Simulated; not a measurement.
Values are calculated unless marked as measured or tabulated.
Mean orbital radii <r> (bohr) of the radium ion Ra2+, [Rn], at several levels of relativity; Dirac values are averaged over j with weights 2j + 1. Spin-unpolarised spherical Kohn-Sham, LDA (Slater exchange, Perdew-Wang correlation), point nucleus unless stated (finite: rms radius 5.7211 fm), a radial shooting solver on a logarithmic mesh with Libxc functionals. A level marked "c x" has the speed of light scaled by that factor and shares open shells by 2j + 1; other Dirac levels either fill j = l - 1/2 first or share by 2j + 1.

| shell | non-rel. | scalar-rel. | Dirac, 2j+1 shares | Dirac, c x 1.25 | change of magnitude, last against first (%) |
|---|---|---|---|---|---|
| 3s | 0.1803 | 0.1579 | 0.1573 | 0.1661 | -7.83 |
| 3p | 0.1711 | 0.1612 | 0.1598 | 0.1640 | -4.14 |
| 3d | 0.1486 | 0.1463 | 0.1463 | 0.1471 | -1.01 |
| 4s | 0.3885 | 0.3440 | 0.3438 | 0.3611 | -7.05 |
| 4p | 0.3889 | 0.3690 | 0.3670 | 0.3752 | -3.53 |
| 4d | 0.3876 | 0.3845 | 0.3847 | 0.3855 | -0.53 |
| 4f | 0.3806 | 0.3877 | 0.3883 | 0.3852 | +1.20 |
| 5s | 0.8205 | 0.7309 | 0.7317 | 0.7662 | -6.62 |
| 5p | 0.8625 | 0.8253 | 0.8221 | 0.8373 | -2.92 |
| 5d | 0.9850 | 0.9958 | 0.9980 | 0.9922 | +0.72 |
| 6s | 1.867 | 1.665 | 1.669 | 1.747 | -6.41 |
| 6p | 2.114 | 2.059 | 2.052 | 2.075 | -1.81 |

Time and hardware: 4 timed runs behind this needed 0.16 to 0.25 s of wall time each, on one thread (processor not recorded).
